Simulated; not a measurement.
A set of 12 reactions (ligand exchange), with CCSD(T)/CBS values in kJ/mol:

| reaction | ΔE |
| --- | --- |
| `[NH2][AlH][CH2]Br` + HCl → `[NH2][AlH][Cl]` + `CBr` | -164.3 |
| `ClB[CH2][SnH3]` + CH₃NH₂ → `CNBCl` + `[CH3][SnH3]` | -111.5 |
| `C[SiH](O)[SiH3]` + `O[SiH3]` → `O[SiH]([SiH3])O[SiH3]` + CH₄ | -128.0 |
| `C=[C]([GaH2])[GaH][F]` + `[OH][SbH2]` → `[GaH2][O][SbH2]` + `C=[CH][GaH][F]` | -74.7 |
| `O[P]([AlH2])[SiH3]` + `[NH2][AlH2]` → `[AlH2][NH][AlH2]` + `OP[SiH3]` | -54.7 |
| `O[SiH2][GeH3]` + `BO` → `BO[SiH2][GeH3]` + H₂O | -1.0 |
| `C=C=[CH][ZnH]` + `NCF` → `FC[NH][ZnH]` + `C=C=C` | -9.8 |
| `CB(N)[SiH2][SiH3]` + `O[SiH3]` → `CB(N)O[SiH3]` + `[SiH3][SiH3]` | -129.5 |
| `[F][Ge]([F])([SH])[Cl]` + HBr → `[F][Ge]([F])([Cl])[Br]` + H₂S | -21.9 |
| `N[SiH]1CS1` + H–F → `F[SiH]1CS1` + NH₃ | -70.2 |
| `CC(C)(C)[O][Ge][Cl]` + `O[SiH3]` → `[SiH3][O][Ge][Cl]` + `CC(C)(C)O` | -12.1 |
| `O[SiH]1[O][GeH2]1` + HCl → `Cl[SiH]1[O][GeH2]1` + H₂O | -0.2 |

Gas-phase electronic energies from the program, PBE0-D4/def2-TZVP geometries. CCSD(T)/CBS is the MP2 limit (def2-TZVPP, def2-QZVPP) plus CCSD(T) − MP2 in def2-TZVPP, frozen cores. This one scheme is used for every species. DFT in def2-TZVPP. B3LYP here is the variant with VWN-RPA as its local correlation; programs differ in this. def2 core potentials past Kr. For Br, Ga, Ge, Sb, Sn outer-core shells are correlated without core-valence functions, which leaves a few kJ/mol of doubt a bond. Scalar relativity is left out up to krypton. Each species was taken in one conformer, which may not be the lowest. Close contacts that the SMILES don't draw, and that count in the energies: Br···Al 2.84 Å in `[NH2][AlH][CH2]Br`.

Task: Give the mean, mean absolute and largest difference (level minus CCSD(T)/CBS, kJ/mol) for: r2SCAN-D4, PBE0-D4, B3LYP-D4, ωB97X-V, ωB97M-V, r2SCAN, PBE0, SCS-MP2/def2-TZVPP, CCSD/def2-TZVPP, HF/def2-QZVPP, MP2/def2-QZVPP, SCS-MP2/def2-QZVPP, MP2/CBS(def2), CCSD/CBS(def2). (Best estimate.)

Result: The calculation gave: 
| level | mean | mean absolute | largest |
| --- | --- | --- | --- |
| r2SCAN-D4 | 0.2 | 2.8 | -6.3 |
| PBE0-D4 | 3.5 | 4.5 | 12.1 |
| B3LYP-D4 | -1.1 | 3.1 | -5.7 |
| ωB97X-V | -1.0 | 2.8 | 5.3 |
| ωB97M-V | -0.6 | 2.7 | 5.0 |
| r2SCAN | -0.1 | 3.3 | -7.4 |
| PBE0 | 2.6 | 4.9 | 10.5 |
| SCS-MP2/def2-TZVPP | -2.5 | 4.2 | -10.1 |
| CCSD/def2-TZVPP | -1.7 | 3.5 | 6.6 |
| HF/def2-QZVPP | -10.9 | 13.8 | -30.6 |
| MP2/def2-QZVPP | -0.4 | 2.2 | -4.3 |
| SCS-MP2/def2-QZVPP | -2.7 | 3.4 | -8.2 |
| MP2/CBS(def2) | -0.1 | 2.1 | -4.4 |
| CCSD/CBS(def2) | -1.5 | 1.9 | -4.1 |

The largest T1 diagnostic in the set is 0.016, for `[GaH2][O][SbH2]` (customary mark 0.02).

CCSD(T)/CBS is a level of theory with its own doubt, and the functionals carry their triple-zeta basis error, so these figures describe this set and don't rank the functionals.

Wall times of runs on species here (2 to 16 atoms): PBE0-D4/def2-TZVPP single point (44 runs), 0.15 to 10 s each on 2 to 4 threads, plus one NVIDIA H100 GPU for one of the runs; B3LYP-D4/def2-TZVPP single point (44 runs), 0.25 to 16 s each on 2 to 4 threads, plus one NVIDIA H100 GPU for one of the runs; B97M-V/def2-TZVPP single point (39 runs), 0.45 to 22 s each on 2 to 4 threads, plus one NVIDIA H100 GPU for one of the runs; CCSD(T)/def2-QZVPP single point (10 runs), 0.75 s to 1.9 min each on 2 to 4 threads; PBE0-D4/def2-TZVP relaxation (44 runs), 0.6 s to 2 min each on 2 to 4 threads, plus one NVIDIA H100 GPU for 3 of the runs; PBE0-D4/def2-TZVP vibrational analysis (38 runs), 0.8 s to 3.7 min each on 2 to 4 threads, plus one NVIDIA H100 GPU for 3 of the runs. They ran on various AMD EPYC, Arm Neoverse and Intel Xeon processors (where recorded). Some hosts and some GPUs were shared, and the program was a development build.
